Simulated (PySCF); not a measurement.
BH, SMILES [BH] (connectivity only; charge and spin as stated), neutral, multiplicity 1. Atoms are numbered in the order given.

```xyz
2

B      0.0000     0.0000    -0.2069
H      0.0000     0.0000     1.0343
```
Charge 0, spin multiplicity 1.

The structure is a stationary point at PBE0-D3(BJ)/def2-TZVPD.

Method: CAM-B3LYP/def2-TZVPD (PySCF).

Mulliken values depend strongly on the basis, most of all with diffuse functions as here. ESP charges are fitted to the potential on shells at 1.4 to 2.0 van der Waals radii. Atomic charges (e):

```tsv
atom	meta-Löwdin	ESP fit	IAO	Mulliken
B1	?	-0.17	0.01	-0.05
H2	?	0.17	-0.01	0.05
```

### Question
What belongs in the gaps? (An estimate is asked for; the answer gives what the named calculation found.)

### Answer

- B1, meta-Löwdin: 0.00
- H2, meta-Löwdin: 0.00
